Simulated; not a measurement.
Reactions of `C#C[O][Ga]([OH])[Cl]`.

Computed with an electronic-structure code on PBE0-D4/def2-TZVP structures; ΔE is electronic, products minus reactants. CCSD(T)/CBS adds triple-zeta CCSD(T) − MP2 to the extrapolated MP2 energy (def2 sets, frozen cores). This one scheme is used for every species. DFT in def2-TZVPP. B3LYP here is the variant with VWN-RPA as its local correlation; programs differ in this. No spin–orbit coupling; open shells (•) take unrestricted orbitals. def2 core potentials past Kr. For Br, Ga, Ge, Sn outer-core shells are correlated without core-valence functions, which leaves a few kJ/mol of doubt a bond. Scalar relativity is left out up to krypton. Each species was taken in one conformer, which may not be the lowest. Close contacts that the SMILES don't draw, and that count in the energies: Br···Al 2.72 Å in `[OH][AlH][CH2]Br`.

| reaction | ωB97X-V (kJ/mol) | B3LYP-D4 (kJ/mol) |
| --- | --- | --- |
| `C#C[O][Ga]([OH])[Cl]` + CH₃SH → `C#CSC` + `[OH][Ga]([OH])[Cl]` | -54 | -55 |
| `C#C[O][Ga]([OH])[Cl]` + `C[O][SnH2][NH2]` → `C[O][Ga]([OH])[Cl]` + `C#C[O][SnH2][NH2]` | -27 | -28 |
| `C#C[O][Ga]([OH])[Cl]` + `C=[N][GeH2][CH3]` → `C=[N][Ga]([OH])[Cl]` + `C#C[O][GeH2][CH3]` | 1 | 1 |
| `C#C[O][Ga]([OH])[Cl]` → `[OH][Ga][Cl]`• + `C#C[O]`• | 258 | 229 |
| `C#C[O][Ga]([OH])[Cl]` + `C=N` → `C=[N][Ga]([OH])[Cl]` + `C#CO` | 51 | 51 |
| `C#C[O][Ga]([OH])[Cl]` + CH₃OH → `C[O][Ga]([OH])[Cl]` + `C#CO` | 11 | 13 |
| `C#C[O][Ga]([OH])[Cl]` + H₂ → `[OH][GaH][Cl]` + `C#CO` | 33 | 37 |
| `C#C[O][Ga]([OH])[Cl]` + `[OH][AlH][CH2]Br` → `[OH][Ga]([Cl])[Br]` + `C#CO[CH2][AlH][OH]` | -44 | -35 |
| `C#C[O][Ga]([OH])[Cl]` + dimethylamine → `C[N](C)[Ga]([OH])[Cl]` + `C#CO` | 21 | 22 |
| `C#C[O][Ga]([OH])[Cl]` + ethanol → `[OH][GaH][Cl]` + `C#COC(C)O` | 75 | 80 |

**Question.** Give the CCSD(T)/CBS values in the same order. (An estimate is asked.)

**Answer.** The calculation gave: -66, -27, 2, 279, 50, 11, 37, -36, 14, 82 kJ/mol.

Largest T1 diagnostic: 0.023, for `C#C[O]`•.

Wall-clock times of runs on species here (2 to 13 atoms): PBE0-D4/def2-TZVPP single point (24 runs), 0.05 to 4.8 s each on 2 to 4 threads, plus one NVIDIA H100 GPU for one of the runs; PBE0-D4/def2-TZVP vibrational analysis (18 runs), 0.15 s to 6.3 min each on 2 to 4 threads. They ran on various AMD EPYC, Arm Neoverse and Intel Xeon processors (where recorded). Some hosts and some GPUs were shared, so the times are rough. The program was a development build.
